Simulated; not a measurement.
The numbers below are computed, except where a source is named.
Initial-state core-level shifts of the seaborgium ion Sg2+ when its valence configuration changes from [Rn] 5f14 6d3 7s1. Level of theory: scalar-relativistic Kohn-Sham, PBE, spin-polarised, spherical densities, finite nucleus; open shells are filled with parallel spins first (spin-orbit coupling, left out, can overturn this in heavy ions); Fermi nuclear charge, rms radius 5.97 fm (estimated from 0.836 A^(1/3) + 0.57 fm) (a radial shooting solver on a logarithmic mesh with Libxc functionals). Shifts are changes of the shell-averaged eigenvalues in eV (positive: less bound); the change of the density at the nucleus, which sets a Mossbauer isomer shift, is in e/bohr^3, on a base of 2.341e+07.

| valence | 3p | 3d | 4s | 6s | density at nucleus |
|---|---|---|---|---|---|
| 5f14 6d3.5 7s0.5 | +0.978 | +0.982 | +0.971 | +0.978 | -513 |
| 5f14 6d2 7s1 7p1 | -3.933 | -3.942 | -3.923 | -3.900 | +81 |
| 5f14 6d3 7p1 | -1.905 | -1.904 | -1.909 | -1.891 | -985 |
| 5f14 7s1 7p3 | -11.863 | -11.896 | -11.822 | -11.650 | +253 |
| 5f13 6d3 7p2 | -13.987 | -13.977 | -13.830 | -10.107 | -569 |
| 5f14 6d3 7s0.5 7p0.5 | -0.959 | -0.958 | -0.961 | -0.952 | -486 |
| 5f14 6d4 | +1.934 | +1.943 | +1.922 | +1.939 | -1013 |
| 5f12 6d3 7s1 7p2 | -24.725 | -24.708 | -24.358 | -16.560 | +1105 |
| 5f13.5 6d4 7p0.5 | -3.951 | -3.936 | -3.890 | -2.105 | -811 |

Timing: 10 timed runs behind this took 0.45 to 0.49 s of wall time each (median 0.47 s), on one thread (processor not recorded).
